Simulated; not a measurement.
Calculated with an electronic-structure code (gas phase, PBE0-D4/def2-TZVP geometries, no zero-point term in ΔE). CCSD(T)/CBS is the MP2 limit (def2-TZVPP, def2-QZVPP) plus CCSD(T) − MP2 in def2-TZVPP, frozen cores. This one scheme is used for every species. DFT in def2-TZVPP. B3LYP here is the variant with VWN-RPA as its local correlation; programs differ in this. Each species was taken in one conformer, which may not be the lowest.

Consider the hydrogenolysis of a B–N bond: `NB1OC1F` + H₂ → `FC1BO1` + NH₃.

| level | ΔE (kJ/mol) |
| --- | --- |
| r2SCAN-D4 | 92.0 |
| ωB97X-V | 84.6 |
| B2PLYP | 84.6 |
| B3LYP | 84.5 |
| CCSD/def2-SVP | 91.6 |
| MP2/def2-TZVPP | 87.0 |
| SCS-MP2/def2-TZVPP | 82.2 |
| HF/CBS(def2) | 74.3 |

Question: What does CCSD(T)/CBS give? (Estimate.)

Answer: Computed: +81.2 kJ/mol. The listed levels differ from it by 10.8, 3.4, 3.4, 3.3, 10.4, 5.8, 1.0, -6.9 kJ/mol.

Largest T1 diagnostic among the species: 0.016.

Leaving LDA and LC-ωPBE aside and taking each functional with its dispersion term where it has one, the values spread over 7.4 kJ/mol, from ωB97X-V to r2SCAN-D4. LDA lies +14.5 kJ/mol from PBE without D4. In def2-TZVPP, CCSD(T) changes the Hartree–Fock value by +7.1 kJ/mol (the triples alone add +2.0 kJ/mol) and MP2 changes it by +11.9 kJ/mol.

CCSD(T)/CBS has its own doubt, a few kJ/mol and more with outer-core shells, so smaller differences from it don't rank the levels.

Wall-clock times of runs on species here (2 to 8 atoms): CCSD(T)/def2-SVP single point (4 runs), 0.1 to 3.9 s each; PBE0-D4/def2-TZVP vibrational analysis (4 runs), 0.15 s to 1.8 min each. They ran on 2 threads of various AMD EPYC and Arm Neoverse processors (where recorded). Some hosts were shared, so the times are rough. The program was a development build.
